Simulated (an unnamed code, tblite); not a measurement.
Forces on [WS(OMe)4]- (C₄H₁₂O₄SW⁻) at its PBE-D4/def2-SVP geometry. Charge -1, multiplicity 2.

In the def2 sets W takes a core potential; there is no spin–orbit coupling. The xTB rows come from tblite. At r2SCAN-D4/def2-SVP the highest occupied level of the charge -1 doublet lies above zero (up to 0.80 eV). It is a level of α spin, whose loss leaves a singlet; that state wasn't run at this geometry and level. The electron is either unbound and held by the finite basis, or the level is raised by self-interaction error. No other spin state of charge -1 was run.

GFN1-xTB (tblite), largest force 0.97 eV/Å:

```xyz
22
positions Å, forces eV/Å
W     0.385    0.425   -0.131    0.125    0.134   -0.062
S     1.823    2.006   -0.625   -0.636   -0.697    0.224
O    -1.442    1.195   -0.133    0.164    0.259    0.228
C    -2.082    1.900    0.888   -0.142    0.153    0.022
H    -3.189    1.739    0.841    0.406    0.058    0.094
H    -1.906    3.002    0.792   -0.095   -0.356    0.049
H    -1.722    1.591    1.897   -0.295    0.153   -0.272
O     0.143    0.381    1.838    0.394   -0.008   -0.004
C     0.964   -0.230    2.789    0.061    0.029    0.191
H     1.471   -1.136    2.381   -0.173    0.232    0.313
H     0.366   -0.532    3.686    0.262    0.047   -0.326
H     1.763    0.469    3.145   -0.265   -0.248   -0.078
O     1.372   -1.271    0.157    0.168    0.085   -0.338
C     1.837   -2.171   -0.806    0.161   -0.125   -0.026
H     1.878   -3.208   -0.384   -0.041    0.373   -0.234
H     2.874   -1.909   -1.140   -0.352   -0.133    0.111
H     1.187   -2.180   -1.713    0.277   -0.187    0.289
O    -0.199   -0.442   -1.817   -0.061    0.369   -0.103
C    -1.174   -0.001   -2.715   -0.042    0.001   -0.202
H    -1.982    0.572   -2.204    0.153   -0.256   -0.308
H    -1.636   -0.870   -3.249    0.102    0.355    0.201
H    -0.732    0.669   -3.497   -0.173   -0.236    0.229
```

GFN2-xTB (tblite), largest force 0.78 eV/Å:

```
W -0.376 -0.415 0.115
S 0.267 0.295 -0.087
O -0.432 0.474 0.425
C 0.006 0.145 0.011
H 0.418 -0.009 -0.015
H -0.019 -0.457 -0.065
H -0.124 0.034 -0.368
O 0.403 -0.198 0.627
C 0.112 0.070 0.055
H -0.240 0.288 0.104
H 0.157 0.102 -0.373
H -0.370 -0.190 -0.200
O 0.399 -0.529 -0.411
C 0.135 0.016 -0.058
H -0.074 0.414 -0.118
H -0.425 -0.028 0.224
H 0.168 -0.001 0.364
O -0.429 0.165 -0.613
C 0.030 0.095 -0.108
H 0.277 -0.250 -0.117
H 0.184 0.274 0.257
H -0.067 -0.294 0.351
```

r2SCAN-D4/def2-SVP (unnamed code), largest force 0.30 eV/Å:

```
W 0.031 0.032 -0.033
S -0.146 -0.160 0.057
O 0.083 -0.001 0.167
C -0.020 0.057 0.131
H 0.268 0.022 -0.015
H -0.030 -0.264 -0.004
H -0.104 0.076 -0.259
O 0.135 -0.113 -0.061
C 0.102 -0.078 0.045
H -0.138 0.226 0.113
H 0.116 0.085 -0.226
H -0.201 -0.144 -0.096
O -0.049 0.020 -0.173
C 0.022 -0.056 -0.126
H -0.020 0.277 -0.082
H -0.263 -0.049 0.106
H 0.174 -0.013 0.244
O -0.109 0.140 0.060
C -0.106 0.081 -0.047
H 0.202 -0.158 -0.136
H 0.130 0.187 0.142
H -0.078 -0.165 0.192
```

Wall time with 22 atoms in the input: r2SCAN-D4/def2-SVP single point in the unnamed code, 25 s on 4 threads, on Arm Neoverse V1. Time covers all that its run computed. The hosts were shared, and the unnamed code was a development build.
